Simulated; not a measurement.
Reactions of F2H5NO2Si2, SMILES `O[SiH](O)N[SiH](F)F`.

Calculated with an electronic-structure code (gas phase, PBE0-D4/def2-TZVP geometries, no zero-point term in ΔE). CCSD(T)/CBS is the MP2 limit (def2-TZVPP, def2-QZVPP) plus CCSD(T) − MP2 in def2-TZVPP, frozen cores. This one scheme is used for every species. Functionals use def2-TZVPP. Open shells (•) are unrestricted, without spin–orbit coupling. For Br, Ge outer-core shells are correlated without core-valence functions, which leaves a few kJ/mol of doubt a bond. Scalar relativity is left out up to krypton. One conformer a species, not always the lowest.

| reaction | PBE-D4 (kJ/mol) | CCSD(T)/CBS(def2) (kJ/mol) |
| --- | --- | --- |
| `O[SiH](O)N[SiH](F)F` → `N[SiH](F)F` + `O[Si]O` | 194 | 213 |
| `O[SiH](O)N[SiH](F)F` + `F[SiH2]C[SiH](F)F` → `O[SiH](O)C[SiH](F)F` + `F[SiH2]N[SiH](F)F` | -6 | -4 |
| `O[SiH](O)N[SiH](F)F` + `F[SiH2][SiH](Cl)Cl` → `O[SiH](O)N[SiH2]F` + `F[SiH](F)[SiH](Cl)Cl` | 11 | 14 |
| `O[SiH](O)N[SiH](F)F` + `O[SiH](O)S` → `O[SiH](O)S[SiH](O)O` + `N[SiH](F)F` | -17 | -4 |
| `O[SiH](O)N[SiH](F)F` → `[NH][SiH](F)F`• + `O[SiH]O`• | 506 | 541 |
| `O[SiH](O)N[SiH](F)F` + HBr → `O[SiH](O)Br` + `N[SiH](F)F` | -33 | -27 |
| `O[SiH](O)N[SiH](F)F` → `O[SiH2]N[Si](O)(F)F` | 1 | 1 |
| `O[SiH](O)N[SiH](F)F` + `F[SiH2][CH2][GeH3]` → `O[SiH](O)C[SiH2]F` + `F[SiH](F)[NH][GeH3]` | 36 | 42 |
| `O[SiH](O)N[SiH](F)F` → `O[Si@@H](F)N[Si@@H](O)F` | -8 | -7 |
| `O[SiH](O)N[SiH](F)F` + `C=C[SiH2][GeH3]` → `C=C[SiH2][SiH](O)O` + `F[SiH](F)[NH][GeH3]` | 95 | 102 |

Largest T1 diagnostic: 0.015, for `O[Si]O`.

Wall-clock times of runs on species here (2 to 14 atoms): PBE-D4/def2-TZVPP single point (22 runs), 0.55 to 14 s each on 2 to 4 threads, plus one NVIDIA H100 GPU for 8 of the runs; PBE0-D4/def2-TZVP vibrational analysis (12 runs), 3.5 s to 2.6 min each on 2 to 4 threads. They ran on various AMD EPYC, Arm Neoverse and Intel Xeon processors (where recorded). Some hosts and some GPUs were shared, so the times are rough. The program was a development build.
